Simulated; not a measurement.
Values are calculated unless marked as measured or tabulated.
Rn73+, 13 electrons, occupied as [Ne] 3s2 3p1.

Code: a radial shooting solver on a logarithmic mesh with Libxc functionals. Model: Dirac Kohn-Sham, BLYP, spin-unpolarised, spherical densities, finite nucleus; open shells fill j = l - 1/2 first; Fermi nuclear charge, rms radius 5.6915 fm.

Energy parts (hartree):
| part | energy |
|---|---|
| total | -16655.5104 |
| kinetic | 20708.3601 |
| electron-nucleus | -38440.1033 |
| Hartree | 1264.0177 |
| exchange-correlation | -187.7849 |

Orbitals (lengths in bohr, moments of r in powers of bohr; <r^-3> diverges for s and p1/2; r(90%) holds 90 % of the orbital's charge):
\begin{tabular}{lrrrrrrr}
orbital & occ. & eigenvalue (hartree) & r(90%) & <r^2> & <r^-3> & <1/r> & small-component weight \\ \hline
1s1/2 & 2 & -3865.589 & 0.0277 & 0.0003150 & - & 109.2 & 1.09e-01 \\
2s1/2 & 2 & -896.1492 & 0.0971 & 0.004578 & - & 27.60 & 2.59e-02 \\
2p1/2 & 2 & -875.0810 & 0.0844 & 0.003183 & - & 27.50 & 2.59e-02 \\
2p3/2 & 4 & -771.2129 & 0.0963 & 0.004289 & 28570 & 21.37 & 2.26e-02 \\
3s1/2 & 2 & -364.9901 & 0.220 & 0.02593 & - & 11.01 & 1.03e-02 \\
3p1/2 & 1 & -357.4143 & 0.210 & 0.02294 & - & 10.92 & 1.02e-02 \\
3p3/2 & 0 & -329.0735 & 0.228 & 0.02738 & 8428 & 9.230 & 9.34e-03 \\
\end{tabular}

The highest occupied level is 3p1/2 at -9725.7 eV. Summed over all electrons, <r^2> = 0.1081 bohr^2, which gives a Langevin (diamagnetic) susceptibility term of -0.0856 x 10^-6 cm^3/mol.

The run behind this took 0.04 s on one thread (processor not recorded).
